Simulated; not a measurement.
Relaxation of C3H7Al (intended: SMILES C=[CH][AlH][CH3]; torsions set: C1-C2-Al3-C4 = 60 deg, C2-Al3-C4-H9 = 60 deg). Method: PBE/def2-TZVP, restricted as run.

Input:
```yaml
crystal:
  periodic: [false, false, false]
  atoms:
    - { symbol: C, position_ang: [1.7356, -1.1836, 0.0305] }
    - { symbol: C, position_ang: [1.423, 0.0157, -0.4599] }
    - { symbol: Al, position_ang: [-0.4512, 0.5389, -0.7902] }
    - { symbol: C, position_ang: [-1.7519, 0.5752, 0.7167] }
    - { symbol: H, position_ang: [0.9646, -1.9114, 0.2638] }
    - { symbol: H, position_ang: [2.7745, -1.4451, 0.2024] }
    - { symbol: H, position_ang: [2.2082, 0.7295, -0.6868] }
    - { symbol: H, position_ang: [-0.9238, 0.9324, -2.2636] }
    - { symbol: H, position_ang: [-1.4029, 1.2931, 1.487] }
    - { symbol: H, position_ang: [-2.7451, 0.8929, 0.3382] }
    - { symbol: H, position_ang: [-1.8311, -0.4377, 1.162] }
basis:
  gaussian: { orbitals: def2-TZVP }
hamiltonian:
  xc: pbe
magnetization:
  spin_polarized: false
relax:
  f_tol: 0.004
  max_steps: 150
  escape_saddle: false
```

Output:

```
[...]
mean field: 0.61 GiB planned
mean field -9814.31837528 eV, -360.6695479076 hartree, gradient 2.4e-5 eV, S^2 0.000000; 0 other end points of the search recorded, 0 dependent functions left out
the calculation of the forces begins
reference -9814.31842358 eV, -360.6695496826 hartree; 19, 19 occupied and 153, 153 virtual orbitals, 1107 factors
relax step  38: F+E_penalty+E_count = -9814.31837528 eV  Δ(F+E_penalty+E_count) = -3.455e-5 eV  max|allowed force component| = 1.509e-2 eV/Å  Δτ_max = 0.0123 Å  (30 SCF iters, accepted)
these checks for a lower state are left out or cut short: starts, cluster_reference, orbital_swaps, neighbouring_geometries, increment
integrals: 0.08 GiB planned
1107 factors; their error is unknown
mean field: 0.61 GiB planned
mean field -9814.31842058 eV, -360.6695495725 hartree, gradient 2.2e-5 eV, S^2 0.000000; 0 other end points of the search recorded, 0 dependent functions left out
the calculation of the forces begins
reference -9814.31846889 eV, -360.6695513476 hartree; 19, 19 occupied and 153, 153 virtual orbitals, 1107 factors
relax step  39: F+E_penalty+E_count = -9814.31842058 eV  Δ(F+E_penalty+E_count) = -4.530e-5 eV  max|allowed force component| = 1.753e-2 eV/Å  Δτ_max = 0.0272 Å  (31 SCF iters, accepted)
these checks for a lower state are left out or cut short: starts, cluster_reference, orbital_swaps, neighbouring_geometries, increment
integrals: 0.08 GiB planned
1107 factors; their error is unknown
mean field: 0.61 GiB planned
mean field evaluation 288: about -9814.3513 eV, gradient 7.3e-4 eV
mean field -9814.31844338 eV, -360.6695504103 hartree, gradient 2.4e-5 eV, S^2 0.000000; 0 other end points of the search recorded, 0 dependent functions left out
the calculation of the forces begins
reference -9814.31849169 eV, -360.6695521855 hartree; 19, 19 occupied and 153, 153 virtual orbitals, 1107 factors
relax step  40: F+E_penalty+E_count = -9814.31844338 eV  Δ(F+E_penalty+E_count) = -2.280e-5 eV  max|allowed force component| = 1.216e-2 eV/Å  Δτ_max = 0.0102 Å  (31 SCF iters, accepted)
these checks for a lower state are left out or cut short: starts, cluster_reference, orbital_swaps, neighbouring_geometries, increment
integrals: 0.08 GiB planned
1107 factors; their error is unknown
mean field: 0.61 GiB planned
mean field -9814.31846467 eV, -360.6695511926 hartree, gradient 2.4e-5 eV, S^2 0.000000; 0 other end points of the search recorded, 0 dependent functions left out
the calculation of the forces begins
reference -9814.31851297 eV, -360.6695529676 hartree; 19, 19 occupied and 153, 153 virtual orbitals, 1107 factors
relax step  41: F+E_penalty+E_count = -9814.31846467 eV  Δ(F+E_penalty+E_count) = -2.129e-5 eV  max|allowed force component| = 3.595e-3 eV/Å  Δτ_max = 0.0144 Å  (30 SCF iters, accepted)
these checks for a lower state are left out or cut short: starts, cluster_reference, orbital_swaps, neighbouring_geometries, increment
integrals: 0.08 GiB planned
1107 factors; their error is unknown
mean field: 0.61 GiB planned
mean field -9814.31847025 eV, -360.6695513977 hartree, gradient 2.4e-5 eV, S^2 0.000000; 0 other end points of the search recorded, 0 dependent functions left out
the calculation of the forces begins
reference -9814.31851855 eV, -360.6695531727 hartree; 19, 19 occupied and 153, 153 virtual orbitals, 1107 factors
relax step  42: F+E_penalty+E_count = -9814.31847025 eV  Δ(F+E_penalty+E_count) = -5.583e-6 eV  max|allowed force component| = 3.322e-3 eV/Å  Δτ_max = 0.0116 Å  (30 SCF iters, accepted)
these checks for a lower state are left out or cut short: starts, cluster_reference, orbital_swaps, neighbouring_geometries, increment
integrals: 0.08 GiB planned
1107 factors; their error is unknown
mean field: 0.61 GiB planned
mean field -9814.31833685 eV, -360.6695464954 hartree, gradient 2.2e-5 eV, S^2 0.000000; 0 other end points of the search recorded, 0 dependent functions left out
the calculation of the forces begins
reference -9814.31838514 eV, -360.6695482700 hartree; 19, 19 occupied and 153, 153 virtual orbitals, 1107 factors
relax step  43: F+E_penalty+E_count = -9814.31833685 eV  Δ(F+E_penalty+E_count) = +1.334e-4 eV  max|allowed force component| = 2.815e-2 eV/Å  Δτ_max = 0.0379 Å  (31 SCF iters, rejected (line search))
these checks for a lower state are left out or cut short: starts, cluster_reference, orbital_swaps, neighbouring_geometries, increment
integrals: 0.08 GiB planned
1107 factors; their error is unknown
mean field: 0.61 GiB planned
mean field evaluation 320: about -9814.3185 eV, gradient 2.4e-5 eV
mean field -9814.31846765 eV, -360.6695513020 hartree, gradient 2.4e-5 eV, S^2 0.000000; 0 other end points of the search recorded, 0 dependent functions left out
the calculation of the forces begins
reference -9814.31851594 eV, -360.6695530768 hartree; 19, 19 occupied and 153, 153 virtual orbitals, 1107 factors
relax step  44: F+E_penalty+E_count = -9814.31846765 eV  Δ(F+E_penalty+E_count) = +2.605e-6 eV  max|allowed force component| = 7.802e-3 eV/Å  Δτ_max = 0.0071 Å  (31 SCF iters, rejected (line search))
these checks for a lower state are left out or cut short: starts, cluster_reference, orbital_swaps, neighbouring_geometries, increment
integrals: 0.08 GiB planned
1107 factors; their error is unknown
mean field: 0.61 GiB planned
mean field -9814.31846905 eV, -360.6695513537 hartree, gradient 2.4e-5 eV, S^2 0.000000; 0 other end points of the search recorded, 0 dependent functions left out
the calculation of the forces begins
reference -9814.31851735 eV, -360.6695531286 hartree; 19, 19 occupied and 153, 153 virtual orbitals, 1107 factors
relax step  45: F+E_penalty+E_count = -9814.31846905 eV  Δ(F+E_penalty+E_count) = +1.199e-6 eV  max|allowed force component| = 4.334e-3 eV/Å  Δτ_max = 0.0035 Å  (32 SCF iters, rejected (line search))
these checks for a lower state are left out or cut short: starts, cluster_reference, orbital_swaps, neighbouring_geometries, increment
integrals: 0.08 GiB planned
1107 factors; their error is unknown
mean field: 0.61 GiB planned
mean field -9814.31847186 eV, -360.6695514570 hartree, gradient 2.4e-5 eV, S^2 0.000000; 0 other end points of the search recorded, 0 dependent functions left out
the calculation of the forces begins
reference -9814.31852016 eV, -360.6695532319 hartree; 19, 19 occupied and 153, 153 virtual orbitals, 1107 factors
relax step  46: F+E_penalty+E_count = -9814.31847186 eV  Δ(F+E_penalty+E_count) = -1.613e-6 eV  max|allowed force component| = 1.087e-3 eV/Å  Δτ_max = 0.0017 Å  (31 SCF iters, accepted)
these checks for a lower state are left out or cut short: starts, cluster_reference, orbital_swaps, neighbouring_geometries, increment
integrals: 0.08 GiB planned
1107 factors; their error is unknown
mean field: 0.61 GiB planned
mean field -9814.31847272 eV, -360.6695514885 hartree, gradient 2.4e-5 eV, S^2 0.000000; 0 other end points of the search recorded, 0 dependent functions left out
the calculation of the forces begins
reference -9814.31852102 eV, -360.6695532634 hartree; 19, 19 occupied and 153, 153 virtual orbitals, 1107 factors
relax step  47: F+E_penalty+E_count = -9814.31847272 eV  Δ(F+E_penalty+E_count) = -8.576e-7 eV  max|allowed force component| = 7.427e-4 eV/Å  Δτ_max = 0.0060 Å  (31 SCF iters, accepted)
integrals: 0.08 GiB planned
1107 factors; their error is unknown
mean field: 0.61 GiB planned
mean field evaluation 352: about -9812.4689 eV, gradient 2.4e1 eV
mean field -9814.31847272 eV, -360.6695514885 hartree, gradient 2.4e-5 eV, S^2 0.000000; 1 other end points of the search recorded, 0 dependent functions left out
the calculation of the forces begins
reference -9814.31852102 eV, -360.6695532634 hartree; 19, 19 occupied and 153, 153 virtual orbitals, 1107 factors
Total energy: -9814.31852102 eV, -360.6695532634 hartree
Atom 0 at     1.663040    -1.096011     0.170013 Å, force    -0.000498     0.000457    -0.000281 eV/Å
Atom 1 at     1.359350    -0.138695    -0.726263 Å, force     0.000544    -0.000633     0.000484 eV/Å
Atom 2 at    -0.350974     0.813992    -0.702884 Å, force    -0.000589    -0.000192    -0.000240 eV/Å
Atom 3 at    -1.714125     0.406833     0.651606 Å, force     0.000743     0.000172    -0.000297 eV/Å
Atom 4 at     0.964993    -1.391262     0.961360 Å, force     0.000075     0.000057     0.000163 eV/Å
Atom 5 at     2.616930    -1.637082     0.167767 Å, force     0.000042    -0.000083    -0.000008 eV/Å
Atom 6 at     2.128332     0.082597    -1.479335 Å, force     0.000090     0.000207    -0.000299 eV/Å
Atom 7 at    -0.632700     1.939185    -1.808275 Å, force     0.000134     0.000036     0.000246 eV/Å
Atom 8 at    -1.959521     1.309606     1.234954 Å, force    -0.000255     0.000272     0.000343 eV/Å
Atom 9 at    -2.654170     0.090957     0.169916 Å, force    -0.000394    -0.000135    -0.000218 eV/Å
Atom 10 at    -1.421256    -0.380220     1.361239 Å, force     0.000109    -0.000159     0.000105 eV/Å
Dipole moment:     0.039993    -0.119450     0.110838 e Å
```

Vibrations at the relaxed geometry, end of the output:

```
Atom 3 at    -1.714125     0.406833     0.651606 Å, force     0.000851     0.000165    -0.000351 eV/Å
Atom 4 at     0.964993    -1.391262     0.961360 Å, force     0.000095    -0.000021     0.000137 eV/Å
Atom 5 at     2.616930    -1.637082     0.167767 Å, force     0.000049    -0.000069    -0.000009 eV/Å
Atom 6 at     2.128332     0.082597    -1.479335 Å, force     0.000085     0.000205    -0.000308 eV/Å
Atom 7 at    -0.632700     1.939185    -1.808275 Å, force     0.000110     0.000023     0.000258 eV/Å
Atom 8 at    -1.959521     1.309606     1.234954 Å, force    -0.000253     0.000282     0.000344 eV/Å
Atom 9 at    -2.654170     0.090957     0.169916 Å, force    -0.000365    -0.000124    -0.000225 eV/Å
Atom 10 at    -1.421256    -0.380220     1.361239 Å, force     0.000033    -0.000065     0.000036 eV/Å
Dipole moment:     0.039994    -0.119450     0.110838 e Å
Vibrations: 49.08 91.14 124.23 289.57 325.72 465.94 550.78 557.35 644.82 669.44 745.68 966.56 975.75 1029.79 1178.82 1244.59 1391.88 1397.45 1399.33 1582.03 1848.87 2958.05 3016.43 3023.90 3029.18 3049.30 3093.38 cm⁻¹, zero-point energy 2.213060 eV
```

Outcome: the intended bonds are there; minimum. The multiplicity was held at 1; other spin states were not compared, and one may lie lower. Another start of this set ends 0.33 kcal/mol lower at this level (same bonds; that end against this one: another conformation, C–Al–C–C torsions 180° against 0°; Cs). Bonds are judged by distance (1.2 times the sum of covalent radii, 1.32 for bridging hydrogen, 1.5 where pieces are held stiffly; atoms across a flat four-ring of two O, N, S or halogen bridges, and doubly bridged s-block atoms, are not joined).
